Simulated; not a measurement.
Basis sets compared for trans-NiCl2(CO)2 (NiC2Cl2O2). Total charge 0; singlet. Geometry PBE0-D4/def2-SVP. The program on 4 threads of Arm Neoverse V2 on a shared host; times are rough, and most runs start from earlier orbitals.

```xyz
7

C    -0.464   -0.464    1.706
C     0.464    0.464   -1.706
Cl   -1.834    1.113   -0.188
Cl    1.834   -1.110    0.189
Ni   -0.001    0.001    0.000
O    -0.753   -0.750    2.756
O     0.753    0.746   -2.757
```

The restricted singlet is unstable towards broken spin symmetry in Hartree–Fock (as tested in another run); at PBE-D4/def2-SVP, PBE-D4/def2-TZVP, PBE0-D4/def2-SVP, PBE0-D4/def2-TZVP this wasn't settled. No other spin state of charge 0 was run.

Binding counts from free atoms (C triplet, Cl doublet, Ni triplet, O triplet) in the same basis, without a counterpoise term.

| level | functions | energy (Eh) | HOMO (eV) | LUMO (eV) | binding per atom (eV) | wall time |
| --- | --- | --- | --- | --- | --- | --- |
| PBE-D4/def2-SVP | 123 | -2653.9951 | -5.91 | -4.30 | 4.98 | 1.2 s |
| PBE0-D4/def2-SVP | 123 | -2654.0294 | -7.82 | -3.00 | 4.56 | 1.9 s |

(1) Estimate the rows for PBE-D4/def2-TZVP (with forces), PBE0-D4/def2-TZVP.

## Answers

(1) 
| level | functions | energy (Eh) | HOMO (eV) | LUMO (eV) | binding per atom (eV) | wall time |
| --- | --- | --- | --- | --- | --- | --- |
| PBE-D4/def2-TZVP (with forces) | 243 | -2654.8065 | -6.35 | -4.66 | 4.82 | 3.3 s |
| PBE0-D4/def2-TZVP | 243 | -2654.8294 | -8.12 | -3.33 | 4.46 | 6 s |
